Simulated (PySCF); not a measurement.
An unknown is described by computed data only.

Formula: C5H6N2.

* Polarisability: 73.4 au [CAM-B3LYP/def2-SVPD]
* UV, strongest line: among the 10 lowest singlet transitions: S8 at 6.97 eV (178 nm, f = 0.330) [TDDFT CAM-B3LYP/def2-SVPD]
* Dipole: 3.35 D [CAM-B3LYP/def2-SVPD]
* Triplet: lowest triplet excitation (Tamm–Dancoff): 3.70 eV [TDA CAM-B3LYP/def2-SVPD]
* UV, first state: lowest singlet excitation: 4.78 eV (259 nm, f = 0.068) [TDDFT CAM-B3LYP/def2-SVPD]
* Rotational structure: rotational constants A, B, C: 5.811, 2.675, 1.834 GHz [PBE0-D3(BJ)/def2-SVP]
* Couplings: largest of the computed one-bond spin–spin couplings (means over like bonds): 13C–1H +189.2, 13C–1H +182.5, 13C–1H +167.6, 13C–1H +163.8, 15N–1H -87.1 (×2), 13C–13C +65.3, 13C–13C +63.9, 13C–13C +63.6 Hz [B3LYP/pcJ-1, spin–dipole term left out for some pairs]
* NMR, other nuclei: isotropic shieldings of nuclei other than C and H, by class: -77 (1 N), 190 (1 N) ppm [GIAO KT2/pcSseg-2]
* 13C NMR: chemical shifts (computed TMS as zero) by class: 141.7 (1 C), 137.1 (1 C), 133.7 (1 C), 121.9 (1 C), 115.1 (1 C) ppm [GIAO KT2/pcSseg-2]
* Valence photoelectron: vertical ionisation energy: 8.24 eV [ΔSCF CAM-B3LYP/def2-SVPD]

Electronic properties: PySCF, gas phase, density fitting. Levels stand in brackets. Isolated species at its PBE0-D3(BJ)/def2-SVP geometry, gas phase. NMR classes are plain means over equivalent atoms (diastereotopic ones count apart unless rotation or inversion swaps them), as if these changed places fast.

**Question.** Propose a structure and show how it fits.

**Answer.** Numbering: `[NH2:1][c:2]1[cH:3][cH:4][cH:5][n:6][cH:7]1`. Its formula, C5H6N2, gives 4 degrees of unsaturation: 1 ring and 3 π bonds in the structure found (Kekulé form). 5 carbons fall into 5 classes; from least to most shielded: aromatic carbon bearing nitrogen [C2] (141.7 ppm), aromatic CH next to a ring nitrogen [C5] (137.1 ppm), aromatic CH next to a ring nitrogen [C7] (133.7 ppm), aromatic CH carbon [C4] (121.9 ppm), aromatic CH carbon [C3] (115.1 ppm). The other shieldings belong to: -77 ppm, pyridine-type nitrogen [N6]; 190 ppm, aniline-type nitrogen [N1]. The couplings run between: +189.2 Hz, aromatic CH next to a ring nitrogen [C5] and its hydrogen; +182.5 Hz, aromatic CH next to a ring nitrogen [C7] and its hydrogen; +167.6 Hz, aromatic CH carbon [C4] and its hydrogen; +163.8 Hz, aromatic CH carbon [C3] and its hydrogen; -87.1 Hz, aniline-type nitrogen [N1] and its hydrogen (with 1 like pair); +65.3 Hz, aromatic carbon bearing nitrogen [C2] and aromatic CH carbon [C3]; +63.9 Hz, aromatic CH carbon [C3] and aromatic CH carbon [C4]; +63.6 Hz, aromatic carbon bearing nitrogen [C2] and aromatic CH next to a ring nitrogen [C7]. The first electron is taken from the HOMO, whose largest Löwdin shares are 0.27 on the aniline-type nitrogen, 0.16 on an aromatic CH next to a ring nitrogen, 0.14 on the aromatic carbon bearing nitrogen and 0.14 on an aromatic CH next to a ring nitrogen. By its constants the optimised geometry is an asymmetric top. Structure: `NC1=CC=CN=C1`. Computed isomers that give other values at the same levels: `C=Cn1ccnc1` (rotational constant A: 8.332 GHz; this holds for the one conformer computed). The assignments are read from this structure; whether some other isomer fits the data as well wasn't checked.

The values belong to the conformer `[NH2:1][c:2]1[cH:3][cH:4][cH:5][n:6][cH:7]1`: H–N1–C2–C3 -162°, H–N1–C2–C3 -22°.

Wall-clock times with 13 atoms in the input: PBE0-D3(BJ)/def2-SVP geometry optimisation (2 runs), 30 to 45 s each; B3LYP/pcJ-1 indirect spin-spin coupling, 38 s; KT2/pcSseg-2 NMR shielding, 61 s; TDDFT CAM-B3LYP/def2-SVPD, 85 s. They ran on one thread (processor not recorded). Each time covers all that its run computed.
